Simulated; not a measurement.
Program: an electronic-structure code.

input.yaml

```yaml
crystal:
  periodic: [false, false, false]
  atoms:
    - { symbol: B, position_ang: [-0.036087, 0.27577, 0.224298] }
    - { symbol: C, position_ang: [-0.034303, 0.368973, 1.799] }
    - { symbol: H, position_ang: [-1.012085, 0.1162, 2.259738] }
    - { symbol: H, position_ang: [0.74414, -0.292827, 2.231388] }
    - { symbol: H, position_ang: [0.229542, 1.402957, 2.111338] }
    - { symbol: Cl, position_ang: [1.482521, 0.531153, -0.691817] }
    - { symbol: "N", position_ang: [-1.213617, 0.041747, -0.528391] }
    - { symbol: H, position_ang: [-2.137572, 0.016336, -0.096117] }
    - { symbol: H, position_ang: [-1.231282, 0.083985, -1.548405] }
    - { symbol: O, position_ang: [-0.091479, -2.718493, 0.257594] }
    - { symbol: H, position_ang: [-0.627312, -2.012446, -0.159792] }
    - { symbol: H, position_ang: [-0.397467, -2.679755, 1.182862] }
basis:
  gaussian: { orbitals: def2-SVP }
hamiltonian:
  xc: revpbe
  dispersion: d4
neb:
  order_check: false
  images: 5
  f_tol: 0.05
  max_iterations: 3
  final_atoms:
    - { symbol: B, position_ang: [-0.1194094, -0.66110989, -0.8262069] }
    - { symbol: C, position_ang: [0.04110644, -0.10541426, 2.52791398] }
    - { symbol: H, position_ang: [-0.92794512, 0.28246103, 2.16049353] }
    - { symbol: H, position_ang: [0.10044388, 0.00527886, 3.62774246] }
    - { symbol: H, position_ang: [0.85955009, 0.45861245, 2.04357462] }
    - { symbol: Cl, position_ang: [1.34854111, 0.32339731, -1.14666998] }
    - { symbol: "N", position_ang: [-1.38194331, -0.02308211, -0.89226198] }
    - { symbol: H, position_ang: [-2.27156279, -0.48957433, -0.71993155] }
    - { symbol: H, position_ang: [-1.46933001, 0.96802029, -1.10827991] }
    - { symbol: O, position_ang: [0.09257203, -1.98677601, -0.52870205] }
    - { symbol: H, position_ang: [-0.73359961, -2.46690825, -0.3454397] }
    - { symbol: H, position_ang: [0.1365757, -1.1713051, 2.24946348] }
  initial_path: idpp
  relax_end_points: true
```

Launched with:

```bash
$ dft run input.yaml --threads 4 --pin off --max-ram 5120MiB --backend cpu --events-out ev --progress --plain --runs-dir out
```

Question: What does the program answer?

Answer: The input was rejected before any iteration.

```
Error: invalid value for `basis.gaussian`: such a run doesn't read neb.relax_end_points; remove what it names
```

Time and hardware: the revPBE-D4/def2-SVP path search behind this (12 atoms in its input) lasted 0.02 s of wall time on 4 threads of Arm Neoverse V1. The host was shared, and the program was a development build.
